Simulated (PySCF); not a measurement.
Precursor series Y CH3-Br. Isolated molecules, 0 K electronic values unless said otherwise. One relaxed conformer stands for each flexible species; it need not be the lowest.

Computed with TPSSh-D3(BJ)/def2-TZVP // PBE-D3(BJ)/def2-SVP run with PySCF. All candidates: neutral, multiplicity 1. 

| Item | Result |
|---|---|
| LUMO | -3.22 eV |
| HOMO | -7.86 eV |
| HOMO–LUMO gap | 4.63 eV |

Which member has these values?
A. [Y(CH3)3]
B. [Y(CH3)(Br)2]
C. [Y(CH3)2(Br)]
D. [Y(Br)3]

D, [Y(Br)3]. The others give [Y(CH3)2(Br)]: -2.39 eV, -6.15 eV, 3.76 eV; [Y(CH3)3]: -1.98 eV, -5.67 eV, 3.69 eV; [Y(CH3)(Br)2]: -2.82 eV, -6.71 eV, 3.89 eV
